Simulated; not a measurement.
Consider the formal exchange of groups at a Zn–Al bond: `B[CH2][Zn][AlH][SiH3]` + `CBr` → `B[CH2][Zn][CH3]` + `[SiH3][AlH][Br]`.

Program: an electronic-structure code. Geometries: PBE0-D4/def2-TZVP. ΔE: electronic, gas phase. CCSD(T)/CBS adds triple-zeta CCSD(T) − MP2 to the extrapolated MP2 energy (def2 sets, frozen cores). DFT in def2-TZVPP. For Br outer-core shells are correlated without core-valence functions, which leaves a few kJ/mol of doubt a bond. Scalar relativity is left out up to krypton. Each species was taken in one conformer, which may not be the lowest.

Is it downhill or uphill in electronic energy at CCSD(T)/CBS, and by how much? (Estimate.)

The program gave: Downhill: ΔE = -185.8 kJ/mol.

What do these levels give: PBE0-D4, B2PLYP, CCSD/def2-TZVPP, MP2/def2-QZVPP, SCS-MP2/def2-QZVPP, MP2/CBS(def2)? (Best estimate.)

The program gave: PBE0-D4 -174.4, B2PLYP -182.8, CCSD/def2-TZVPP -181.3, MP2/def2-QZVPP -200.2, SCS-MP2/def2-QZVPP -190.9, MP2/CBS(def2) -201.7 kJ/mol.

Largest T1 diagnostic among the species: 0.014.

In def2-TZVPP, CCSD(T) changes the Hartree–Fock value by −3.3 kJ/mol (the triples alone add −0.1 kJ/mol) and MP2 changes it by −19.2 kJ/mol. From PBE to PBE0 (25 % exact exchange), in def2-TZVPP and without D4, ΔE moves by −5.5 kJ/mol.

Wall times of runs on species here: PBE0-D4/def2-TZVP vibrational analysis (3 runs), 26 to 98 s each. They ran on 2 threads of AMD EPYC 7B13 or AMD EPYC 7R13 (where recorded), plus one NVIDIA H100 GPU for one of the runs. Some shared hosts and GPUs; development build.
